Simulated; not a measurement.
Species: C2+. Configuration: [He] 2s2 (the NIST ground configuration). Calculated with a radial shooting solver on a logarithmic mesh with Libxc functionals: scalar-relativistic Kohn-Sham, OLYP, spin-polarised, spherical densities, point nucleus.

Unscreened Slater integrals over Kohn-Sham orbitals (cm^-1). They are taken over the spin-up orbitals.

integral,value
"F0(2s,2s)",145620
"F0(2s,1s)",203790
"G0(2s,1s)",16114
"F0(1s,1s)",769080

Cost: the calculation behind this took 0.12 s of wall time on one thread (processor not recorded).
